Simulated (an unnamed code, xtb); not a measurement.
Relative energy of two structures of H3In2N

We compare a, `[In][NH][InH2]`, a singlet, with b, a singlet given by its coordinates. Both are isolated molecules in the gas phase, relaxed with BLYP-D3(BJ)/def2-SVP; the shapes shown needn't be the lowest conformers.

a (Å):

```xyz
6

In    0.9055    0.4334   -0.6838
In   -0.3728   -1.5710    2.3124
N    -0.5667   -0.3158    0.5783
H    -1.5100   -0.0090    0.2827
H     2.5308   -0.0436   -0.2482
H     0.4263    1.4425   -2.0287
```

b (Å):

```csv
atom,x (Å),y (Å),z (Å)
In,-1.0325,-0.8787,-1.4960
In,0.1918,1.8420,0.4717
N,0.5888,-0.5020,0.2201
H,-1.1965,1.2417,-1.0804
H,1.5575,-0.7401,-0.0535
H,0.4328,-1.0543,1.0807
```

Close contacts (Å): In1–In2 3.57, In1–N3 2.39, In2–N3 2.39, In1–H4 2.17, In2–H4 2.17, N3–H5 1.03, N3–H6 1.03.

**Question.** Estimate E(b) − E(a) at the level CCSD(T)/def2-TZVP.

**Answer.** Calculated at CCSD(T)/def2-TZVP: E(b) − E(a) = −78.5 kJ/mol, so structure b lies lower.

How the difference moves with the method:

```
               level              geometry  E(b) − E(a) (kJ/mol)  departure from the last row (kJ/mol)  job, with rough time for the two
BLYP-D3(BJ)/def2-SVP  BLYP-D3(BJ)/def2-SVP                  −129.1                                 −50.6                optimisation, 77 s
        HF/def2-TZVP  BLYP-D3(BJ)/def2-SVP                   −82.3                                  −3.8           part of the CCSD(T) run
       MP2/def2-TZVP  BLYP-D3(BJ)/def2-SVP                   −76.6                                  +1.9           part of the CCSD(T) run
   CCSD(T)/def2-TZVP  BLYP-D3(BJ)/def2-SVP                   −78.5                                                   single point, 7.1 min
```

The levels shown agree on the order. The largest departure from CCSD(T)/def2-TZVP is that of BLYP-D3(BJ)/def2-SVP, 50.6 kJ/mol. Levels run at GFN2-xTB geometries aren't shown.

With harmonic frequencies from BLYP-D3(BJ)/def2-SVP (ideal gas, rigid rotor, one conformer each, 298.15 K, 1 atm): the zero-point term adds +7.4 kJ/mol; ΔH is −70.7 and ΔG −69.9 kJ/mol.

The correlated steps freeze 9 core orbitals; the filled d shell of In is correlated, in a basis made for valence electrons. Atoms past krypton carry core potentials in the def2 sets and no spin–orbit term is included. Programs: unnamed code; the last row on 1 thread of AMD EPYC (Zen 3) on a shared host.

Time and hardware: 12 timed runs behind this (inputs of 6 atoms) took 0.44 s to 3.6 min of wall time each (median 22 s), on one thread of AMD EPYC (Zen 3). The machines were shared, and the unnamed code was a development build.
